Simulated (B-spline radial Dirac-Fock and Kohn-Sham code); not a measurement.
## Ionisation of each subshell: Cm

System: the free curium atom, 1s2 2s2 2p6 3s2 3p6 3d10 4s2 4p6 4d10 4f14 5s2 5p6 5d10 5f8 6s2 6p6 7s2 (an excited configuration); nuclear rms radius 5.8153 fm (A = 247).

Method: multi-electron Dirac-Fock with separately optimised hole states, Breit and Lamb-shift corrections added in first order. Computed with an atomic code on a B-spline grid. Correlation energy is missing from these numbers. Energies are counted from the vacuum level.

All terms are in eV, carry their sign (relaxation lowers the binding energy) and add up to the binding energy; ⟨r⟩ is the mean radius of the orbital in the initial state.

| subshell | −ε (Koopmans) | relaxation | Breit | self-energy | vacuum polarisation | binding energy | ⟨r⟩ (bohr) |
| --- | --- | --- | --- | --- | --- | --- | --- |
| 1s | 129200.4 | -111.60 | -557.43 | -406.76 | 108.30 | 128232.9 | 0.013 |
| 2s | 24724.5 | -68.10 | -70.73 | -68.50 | 17.71 | 24534.9 | 0.053 |
| 2p1/2 | 23851.7 | -74.23 | -117.16 | -7.48 | 2.43 | 23655.2 | 0.043 |
| 2p3/2 | 19107.3 | -67.29 | -60.35 | -6.36 | -0.51 | 18972.8 | 0.053 |
| 3s | 6414.6 | -40.27 | -14.25 | -16.11 | 4.17 | 6348.1 | 0.138 |
| 3p1/2 | 6017.0 | -42.00 | -23.99 | -2.18 | 0.63 | 5949.5 | 0.129 |
| 3p3/2 | 4901.0 | -38.14 | -11.52 | -1.71 | -0.16 | 4849.5 | 0.148 |
| 3d3/2 | 4281.3 | -42.03 | -10.40 | 0.99 | -0.18 | 4229.7 | 0.128 |
| 3d5/2 | 4062.1 | -40.79 | -6.88 | 0.44 | -0.17 | 4014.7 | 0.134 |
| 4s | 1721.5 | -20.67 | -3.35 | -4.35 | 1.14 | 1694.2 | 0.298 |
| 4p1/2 | 1538.6 | -20.90 | -5.76 | -0.50 | 0.16 | 1511.6 | 0.296 |
| 4p3/2 | 1237.8 | -18.85 | -2.36 | -0.38 | -0.06 | 1216.2 | 0.332 |
| 4d3/2 | 947.8 | -19.23 | -1.80 | 0.30 | -0.06 | 927.1 | 0.328 |
| 4d5/2 | 893.0 | -18.64 | -0.94 | 0.17 | -0.06 | 873.5 | 0.338 |
| 4f5/2 | 510.6 | -19.68 | -0.09 | 0.28 | -0.05 | 491.1 | 0.324 |
| 4f7/2 | 496.0 | -19.35 | 0.29 | 0.22 | -0.04 | 477.1 | 0.330 |
| 5s | 403.9 | -9.94 | -0.77 | -1.10 | 0.29 | 392.4 | 0.618 |
| 5p1/2 | 328.3 | -9.61 | -1.29 | -0.09 | 0.03 | 317.4 | 0.640 |
| 5p3/2 | 254.1 | -8.39 | -0.43 | -0.06 | -0.02 | 245.2 | 0.717 |
| 5d3/2 | 140.5 | -7.43 | -0.23 | 0.10 | -0.02 | 132.9 | 0.795 |
| 5d5/2 | 129.1 | -7.05 | -0.05 | 0.07 | -0.02 | 122.1 | 0.823 |
| 5f | 9.35 | -4.01 | 0.10 | 0.05 | -0.01 | 5.48 | 1.284 |
| 6s | 63.37 | -2.91 | -0.14 | -0.21 | 0.05 | 60.17 | 1.382 |
| 6p1/2 | 39.04 | -2.60 | -0.20 | 0.00 | 0.00 | 36.24 | 1.535 |
| 6p3/2 | 26.48 | -1.92 | -0.05 | 0.01 | -0.01 | 24.52 | 1.800 |
| 7s | 5.27 | -0.20 | -0.01 | -0.01 | 0.00 | 5.06 | 4.346 |

For the deepest level, K (1s), the Breit terms make up -0.435 % of the binding energy, QED -0.233 % and orbital relaxation -0.087 %.

Spin-orbit splittings: 2p 4682.5 eV, 3p 1100.0 eV, 3d 215.0 eV, 4p 295.4 eV, 4d 53.53 eV, 4f 13.97 eV, 5p 72.19 eV, 5d 10.88 eV.
